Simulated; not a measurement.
A set of 12 reactions (redistribution), with CCSD(T)/CBS values in kJ/mol:

```json
{"reaction": "`CCS[SiH3]` + `CC1=NB1` → `CCS[SiH2]C` + `B1C=N1`", "ΔE": "-11.5"}
{"reaction": "`C[N](C)[AlH][F]` + `C#C[SiH2]S` → `C[N](C)[AlH][SH]` + `C#C[SiH2]F`", "ΔE": "-2.8"}
{"reaction": "`[CH3][InH][Cl]` + `C=C(F)BS` → `C=[C](F)[InH][CH3]` + `SBCl`", "ΔE": "93.0"}
{"reaction": "`[CH3][Al]([F])[SH]` + `[OH][Na]` → `[OH][Al]([F])[SH]` + `[CH3][Na]`", "ΔE": "4.5"}
{"reaction": "`C[SiH2][SiH2]F` + `F[Si](F)(F)[SiH2]Cl` → `F[SiH2][SiH2]Cl` + `C[SiH2][Si](F)(F)F`", "ΔE": "-8.3"}
{"reaction": "`[CH3][Al]([OH])[Br]` + `F[SiH2]O[SiH3]` → `[CH3][Al]([OH])[F]` + `[SiH3]O[SiH2]Br`", "ΔE": "28.2"}
{"reaction": "`B[SiH2]OC` + `N=CBO` → `B[SiH2]C=N` + `COBO`", "ΔE": "-23.9"}
{"reaction": "`CC[SiH2][SnH3]` + `C[SiH2][SiH2]O` → `CC[SiH2]C` + `O[SiH2][SiH2][SnH3]`", "ΔE": "-13.0"}
{"reaction": "`O[SiH2][SiH]([SiH3])S` + `C=C[SiH](O)O` → `C=C[SiH](O)[SiH2]O` + `O[SiH]([SiH3])S`", "ΔE": "44.2"}
{"reaction": "`[CH3][Al]1[CH2][O]1` + `C=C([SiH3])BN` → `N[BH][Al]1[CH2][O]1` + `C=C(C)[SiH3]`", "ΔE": "73.8"}
{"reaction": "`C[Si](C)(C)[O][Cu]` + `CC(C)(C)[N]([GeH3])C(C)(C)C` → `CC(C)(C)[N]([GeH3])[Si](C)(C)C` + `CC(C)(C)[O][Cu]`", "ΔE": "31.6"}
{"reaction": "`FB[AsH2]` + `CBCCO` → `OCC[AsH2]` + `CBBF`", "ΔE": "75.0"}
```

Isolated molecules relaxed with PBE0-D4/def2-TZVP; ΔE leaves out vibrations. CCSD(T)/CBS adds triple-zeta CCSD(T) − MP2 to the extrapolated MP2 energy (def2 sets, frozen cores). This one scheme is used for every species. DFT in def2-TZVPP. B3LYP here is the variant with VWN-RPA as its local correlation; programs differ in this. def2 core potentials past Kr. For As, Br, Ge, In, Na, Sn outer-core shells are correlated without core-valence functions, which leaves a few kJ/mol of doubt a bond. Scalar relativity is left out up to krypton. One conformer a species, not always the lowest.

Give the mean, mean absolute and largest difference (level minus CCSD(T)/CBS, kJ/mol) for: r2SCAN-D4, PBE0-D4, B3LYP-D4, ωB97X-V, ωB97M-V, B2PLYP, PBE, B3LYP, HF/def2-TZVPP, MP2/def2-TZVPP, CCSD/def2-TZVPP, SCS-MP2/def2-QZVPP, HF/CBS(def2), MP2/CBS(def2). (Estimate.)

Computed: 
```json
{"level": "r2SCAN-D4", "mean": "-0.6", "mean absolute": "3.8", "largest": "-16.3"}
{"level": "PBE0-D4", "mean": "-1.8", "mean absolute": "3.8", "largest": "-11.7"}
{"level": "B3LYP-D4", "mean": "-2.2", "mean absolute": "4.4", "largest": "-13.7"}
{"level": "ωB97X-V", "mean": "-0.4", "mean absolute": "1.7", "largest": "-4.7"}
{"level": "ωB97M-V", "mean": "-0.6", "mean absolute": "1.8", "largest": "-7.7"}
{"level": "B2PLYP", "mean": "-0.8", "mean absolute": "2.9", "largest": "-11.2"}
{"level": "PBE", "mean": "-4.2", "mean absolute": "6.9", "largest": "-20.2"}
{"level": "B3LYP", "mean": "-1.8", "mean absolute": "5.2", "largest": "-13.1"}
{"level": "HF/def2-TZVPP", "mean": "2.1", "mean absolute": "6.5", "largest": "19.3"}
{"level": "MP2/def2-TZVPP", "mean": "0.8", "mean absolute": "2.9", "largest": "8.8"}
{"level": "CCSD/def2-TZVPP", "mean": "-0.5", "mean absolute": "2.3", "largest": "-8.4"}
{"level": "SCS-MP2/def2-QZVPP", "mean": "1.0", "mean absolute": "2.0", "largest": "6.8"}
{"level": "HF/CBS(def2)", "mean": "2.2", "mean absolute": "6.4", "largest": "19.6"}
{"level": "MP2/CBS(def2)", "mean": "1.9", "mean absolute": "2.6", "largest": "7.7"}
```

The largest T1 diagnostic in the set is 0.029, for `CC(C)(C)[O][Cu]` (customary mark 0.02).

CCSD(T)/CBS is a level of theory with its own doubt, and the functionals carry their triple-zeta basis error, so these figures describe this set and don't rank the functionals.

Wall-clock times of runs on species here (3 to 31 atoms): PBE0-D4/def2-TZVPP single point (48 runs), 0.55 to 22 s each on 2 to 11 threads, plus one NVIDIA H100 GPU for 8 of the runs; r2SCAN-D4/def2-TZVPP single point (48 runs), 0.96 to 17 s each on 2 to 11 threads, plus one NVIDIA H100 GPU for 8 of the runs; wB97X-V/def2-TZVPP single point (48 runs), 1.7 to 17 s each on 2 to 11 threads, plus one NVIDIA H100 GPU for 8 of the runs; MP2/def2-QZVPP single point (39 runs), 2.6 to 41 s each on 2 to 11 threads, plus one NVIDIA H100 GPU for 7 of the runs; PBE0-D4/def2-TZVP relaxation (48 runs), 3.1 s to 1.8 min each on 2 to 11 threads, plus one NVIDIA H100 GPU for 9 of the runs; PBE0-D4/def2-TZVP vibrational analysis (40 runs), 5.5 s to 6.6 min each on 2 to 4 threads, plus one NVIDIA H100 GPU for 3 of the runs. They ran on various AMD EPYC, Arm Neoverse and Intel Xeon processors (where recorded). Some hosts and some GPUs were shared with other jobs. The program was a development build.
